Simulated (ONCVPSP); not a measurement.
**Building the ONCV potential for No (Z = 102) (PBE, scalar-relativistic).**

The input file (ONCVPSP 4.0.1):

```
# ATOM AND REFERENCE CONFIGURATION
# atsym  z   nc   nv     iexc    psfile
  No 102.00   14    4        4      upf
#
#   n    l    f
    1    0    2.00
    2    0    2.00
    2    1    6.00
    3    0    2.00
    3    1    6.00
    3    2   10.00
    4    0    2.00
    4    1    6.00
    4    2   10.00
    4    3   14.00
    5    0    2.00
    5    1    6.00
    5    2   10.00
    5    3   13.00
    6    0    2.00
    6    1    6.00
    6    2    1.00
    7    0    2.00
#
# PSEUDOPOTENTIAL AND OPTIMIZATION
# lmax
    2
#
#   l,   rc,      ep,       ncon, nbas, qcut
    0    2.05    0.00    4    8    5.50
    1    2.55    0.00    3    6    4.30
    2    4.00    0.00    5   10    4.70
#
# LOCAL POTENTIAL
# lloc, lpopt,  rc(5),   dvloc0
    4    2    1.55    0.00
#
# VANDERBILT-KLEINMAN-BYLANDER PROJECTORs
# l, nproj, debl
    0    2    3.10
    1    2    1.00
    2    2    3.20
#
# MODEL CORE CHARGE
# icmod, fcfact, rcfact
    0    0.00    0.00
#
# LOG DERIVATIVE ANALYSIS
# epsh1, epsh2, depsh
   -4.00    5.00    0.02
#
# OUTPUT GRID
# rlmax, drl
    6.00    0.01
#
# TEST CONFIGURATIONS
# ncnf
    4
# nvcnf
#   n    l    f
    4
    6    0    2.00
    6    1    6.00
    6    2    1.00
    7    0    1.00
#
    4
    6    0    2.00
    6    1    6.00
    6    2    1.00
    7    0    0.00
#
    4
    6    0    2.00
    6    1    6.00
    6    2    0.00
    7    0    0.00
#
    5
    6    0    2.00
    6    1    6.00
    6    2    0.00
    7    0    2.00
    7    1    1.00
#
```

Command:

```bash
oncvpsp.x < No.dat > No.out
```

Output (shortened: citation, most of the input echo, consistency checks and plot data are left out):

```
ONCVPSP  (Optimized Norm-Conservinng Vanderbilt PSeudopotential)
scalar-relativistic version 4.0.1

#   n    l    f        energy (Ha)
    1    0    2.00    -5.5300870E+03
    2    0    2.00    -1.0775327E+03
    2    1    6.00    -8.5477175E+02
    3    0    2.00    -2.8070772E+02
    3    1    6.00    -2.2038177E+02
    3    2   10.00    -1.7688885E+02
    4    0    2.00    -7.5690294E+01
    4    1    6.00    -5.6112929E+01
    4    2   10.00    -3.9535269E+01
    4    3   14.00    -2.2988206E+01
    5    0    2.00    -1.7653265E+01
    5    1    6.00    -1.1346770E+01
    5    2   10.00    -5.6124104E+00
    5    3   13.00    -4.0634109E-01
    6    0    2.00    -2.5251840E+00
    6    1    6.00    -1.0749874E+00
    6    2    1.00    -5.1412192E-02
    7    0    2.00    -1.8675478E-01

Reference configufation results
  iterations    31
  all-electron total energy (Ha)   -3.65922066D+04

Begin loop to  construct optimized pseudo wave functions
and semi-local pseudopoentials for all angular momenta

Calculating optimized projector #   1

 for l=   0

    Fraction of norm inside rc  0.973521
    Optimizing pswf for qcut=   5.51 a_B^-1,  ecut=  15.17 Ha
    Residual kinetic energy error=  2.21D-05 Ha

    Energy error per electron        Cutoff
         Ha          eV             Ha
         0.01000     0.27211        7.65
         0.00100     0.02721       11.17
         0.00010     0.00272       13.68
         0.00001     0.00027       25.77

Calculating optimized projector #   2

 for l=   0

    Fraction of norm inside rc  0.082713
    Optimizing pswf for qcut=   5.51 a_B^-1,  ecut=  15.17 Ha
    Residual kinetic energy error=  3.42D-05 Ha

    Energy error per electron        Cutoff
         Ha          eV             Ha
         0.01000     0.27211        4.06
         0.00100     0.02721       10.84
         0.00010     0.00272       13.90
         0.00001     0.00027       24.23

WARNING wellstate: negative energy specified for n= 7 l=  1
WARNING scattering state with energy  0.25000000
WARNING will be used for the first projector

   Wellstate for l =  1  n =  7
     eigenvalue =   0.2500
     asymptotic potential =   0.7500
     half-point radius =  4.0129

Calculating optimized projector #   1

 for l=   1

    Fraction of norm inside rc  0.956606
    Optimizing pswf for qcut=   4.30 a_B^-1,  ecut=   9.25 Ha
    Residual kinetic energy error=  1.29D-05 Ha

    Energy error per electron        Cutoff
         Ha          eV             Ha
         0.01000     0.27211        5.48
         0.00100     0.02721        6.97
         0.00010     0.00272        8.33
         0.00001     0.00027        9.94

Calculating optimized projector #   2

 for l=   1

    Fraction of norm inside rc  0.186727
    Optimizing pswf for qcut=   4.30 a_B^-1,  ecut=   9.25 Ha
    Residual kinetic energy error=  1.42D-05 Ha

    Energy error per electron        Cutoff
         Ha          eV             Ha
         0.01000     0.27211        4.97
         0.00100     0.02721        6.72
         0.00010     0.00272        8.18
         0.00001     0.00027       10.83

   Wellstate for l =  2  n = 11
     eigenvalue =   3.1486
     asymptotic potential =   3.6486
     half-point radius =  6.9246

Calculating optimized projector #   1

 for l=   2

    Fraction of norm inside rc  0.735651
    Optimizing pswf for qcut=   4.70 a_B^-1,  ecut=  11.04 Ha
    Residual kinetic energy error=  2.32D-09 Ha

    Energy error per electron        Cutoff
         Ha          eV             Ha
         0.01000     0.27211        4.30
         0.00100     0.02721        5.92
         0.00010     0.00272        7.20
         0.00001     0.00027        8.31

Calculating optimized projector #   2

 for l=   2

    Fraction of norm inside rc  0.203449
    Optimizing pswf for qcut=   4.70 a_B^-1,  ecut=  11.04 Ha
    Residual kinetic energy error=  8.15D-06 Ha

    Energy error per electron        Cutoff
         Ha          eV             Ha
         0.01000     0.27211        6.46
         0.00100     0.02721        8.21
         0.00010     0.00272        9.13
         0.00001     0.00027       10.10

Construct Vanderbilt / Kleinmman-Bylander projectors

B matrix Hermiticity error, ll=   0
   1   2    3.1251E-04

  Orthonormal projector coefficients  6.3426E+00  9.8780E-01

B matrix Hermiticity error, ll=   1
   1   2    1.7218E-04

  Orthonormal projector coefficients  2.0375E+00  4.5445E-01

B matrix Hermiticity error, ll=   2
   1   2    1.4066E-04

  Orthonormal projector coefficients  1.5909E+00 -1.3041E+00

Pseudoatom total energy  -40.096797

Diagnostic tests using Vanderbilt-Kleinman-Bylander pseudopotentials
  1 or more projectors used as specified by nproj input data

   l    rcore       rmatch      e in        delta e   norm test  slope test

   0   2.0530528   2.1153879  -2.5251840   0.0000044   1.0001307   1.0001166
   0   2.0530528   2.1153879  -0.1867548   0.0000023   1.0000453   1.0000349

   1   2.5616831   2.6394613  -1.0749874  -0.0000042   1.0001154   1.0001102
   1   2.5616831   2.6394613   0.2500000   0.0000375   1.0001545   1.0001545

   2   4.0121203   4.1339370  -0.0514122  -0.0000003   0.9998285   0.9998268
   2   4.0121203   4.1339370   3.1485878   0.0000068   0.9997679   0.9997679

 Testing for bound ghosts
   n   l    E NL Schr. Eq   E Basis Diag.   E Cutoff

   1   0       -2.525180       -2.525179     62.94
   2   0       -0.186752       -0.163088     62.94

   2   1       -1.074992       -1.074967     23.90

   3   2       -0.051413       -0.051094     34.44

 Testing for highly-localized positive-energy ghosts
       l    <radius>/rc     E Basis Diag.   E Cutoff

       0        0.972850        8.468200     62.94  WARNING - GHOST(+)

Test configuration 0

   n   l     f        eae           eps        diff
   1   0  2.0000-5530.08699053
   2   0  2.0000-1077.53272458
   2   1  6.0000 -854.77175117
   3   0  2.0000 -280.70772458
   3   1  6.0000 -220.38177475
   3   2 10.0000 -176.88885328
   4   0  2.0000  -75.69029447
   4   1  6.0000  -56.11292887
   4   2 10.0000  -39.53526938
   4   3 14.0000  -22.98820558
   5   0  2.0000  -17.65326521
   5   1  6.0000  -11.34677000
   5   2 10.0000   -5.61241036
   5   3 13.0000   -0.40634109
   6   0  2.0000   -2.52518405   -2.52517965    4.40D-06
   6   1  6.0000   -1.07498742   -1.07499165   -4.23D-06
   6   2  1.0000   -0.05141219   -0.05141251   -3.19D-07
   7   0  2.0000   -0.18675478   -0.18675249    2.30D-06

    Total energies and differences
      AE_ref= -3.65922066D+04  AE_tst= -3.65922066D+04  dif=  0.00D+00
      PS_ref= -4.00967971D+01  PS_tst= -4.00967971D+01  dif= -7.11D-15
      PSP excitation error=  7.11D-15

Test configuration 1

   n   l     f        eae           eps        diff
   1   0  2.0000-5530.33836664
   2   0  2.0000-1077.78299141
   2   1  6.0000 -855.02200244
   3   0  2.0000 -280.95769773
   3   1  6.0000 -220.63174656
   3   2 10.0000 -177.13878357
   4   0  2.0000  -75.94034508
   4   1  6.0000  -56.36297502
   4   2 10.0000  -39.78529383
   4   3 14.0000  -23.23820664
   5   0  2.0000  -17.90325324
   5   1  6.0000  -11.59677483
   5   2 10.0000   -5.86236291
   5   3 13.0000   -0.65615765
   6   0  2.0000   -2.77532060   -2.77950538   -4.18D-03
   6   1  6.0000   -1.32481528   -1.32736080   -2.55D-03
   6   2  1.0000   -0.27312021   -0.27290717    2.13D-04
   7   0  1.0000   -0.39695827   -0.39610291    8.55D-04

    Total energies and differences
      AE_ref= -3.65922066D+04  AE_tst= -3.65919178D+04  dif=  2.89D-01
      PS_ref= -4.00967971D+01  PS_tst= -3.98081972D+01  dif=  2.89D-01
      PSP excitation error=  1.52D-04

Test configuration 2

psatom: WARNING lschvkbb convergence error n,l,iter=   3   2   4
ea(ii),et,emin,emax -5.640976E-02 -6.205073E-02 -6.205073E-02 -6.205073E-02
run_config: WARNING for fully non-local PS atom, stg. 1
 WARNING no output for configuration 3

Test configuration 3

psatom: WARNING lschvkbb convergence error n,l,iter=   3   2   3
ea(ii),et,emin,emax -5.141251E-02 -5.655376E-02 -5.655376E-02 -5.655376E-02
run_config: WARNING for fully non-local PS atom, stg. 1
 WARNING no output for configuration 4

Test configuration 4

   n   l     f        eae           eps        diff
   1   0  2.0000-5530.18242471
   2   0  2.0000-1077.62950991
   2   1  6.0000 -854.86853744
   3   0  2.0000 -280.80378476
   3   1  6.0000 -220.47781258
   3   2 10.0000 -176.98505514
   4   0  2.0000  -75.78639340
   4   1  6.0000  -56.20907053
   4   2 10.0000  -39.63145465
   4   3 14.0000  -23.08428838
   5   0  2.0000  -17.74974243
   5   1  6.0000  -11.44354779
   5   2 10.0000   -5.70988147
   5   3 13.0000   -0.50434676
   6   0  2.0000   -2.62536648   -2.62812909   -2.76D-03
   6   1  6.0000   -1.17079093   -1.17270308   -1.91D-03
   7   0  2.0000   -0.23775751   -0.23769335    6.42D-05
   7   1  1.0000   -0.07003317   -0.07031358   -2.80D-04

    Total energies and differences
      AE_ref= -3.65922066D+04  AE_tst= -3.65921803D+04  dif=  2.63D-02
      PS_ref= -4.00967971D+01  PS_tst= -4.00708717D+01  dif=  2.59D-02
      PSP excitation error=  3.86D-04
```

The run took about 6.8 s on one core of a shared server CPU.
